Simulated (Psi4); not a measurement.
C2F2N (SMILES N#C[C](F)F), doublet (typed; the unrestricted solution is spin-contaminated), geometry from GFN2-xTB. Base run: HF/3-21G in Psi4.

Input for Psi4:
```
memory 2 GB

molecule mol {
0 2
  C     0.002648   -0.068288   -0.335192
  C    -0.007926    0.204371    1.003159
  F     1.103691   -0.189634   -1.050853
  F    -1.087030   -0.239978   -1.057905
  N    -0.016898    0.435715    2.138718
}

set basis 3-21g
set reference uhf
set stability_analysis check
set scf_type pk

energy('scf')
print_variables()
```

The bond that is stretched is that between atoms 4 and 1. A test that says stable can miss a lower solution.

Variants of this job, named by their change:

```
change                                                     ΔE vs base (eV)  <S^2>
---------------------------------------------------------  ---------------  -----
base                                                                  0.00  0.983
stability_analysis = follow; reference = uhf                          0.00  0.983
bond × 1.25                                                           1.38  1.132
stability_analysis = follow; reference = uhf; bond × 1.25             1.38  1.132
bond × 1.5                                                            3.92  1.002
stability_analysis = follow; reference = uhf; bond × 1.5              3.40  1.522
bond × 1.8                                                            4.01  0.755
stability_analysis = follow; reference = uhf; bond × 1.8              3.50  1.554
bond × 2.2                                                            3.96  0.750
stability_analysis = follow; reference = uhf; bond × 2.2              3.46  1.566
bond × 3.0                                                            2.72  2.031
stability_analysis = follow; reference = uhf; bond × 3.0              2.72  2.031
```

Psi4 reported an instability in these rows: bond × 1.5; stability_analysis = follow; reference = uhf; bond × 1.5; bond × 1.8; stability_analysis = follow; reference = uhf; bond × 1.8; bond × 2.2; stability_analysis = follow; reference = uhf; bond × 2.2; bond × 3.0; stability_analysis = follow; reference = uhf; bond × 3.0 (restricted rows aren't judged here).

On stretching, the SCF can end on different states; <S^2> shows the spin contamination of each.
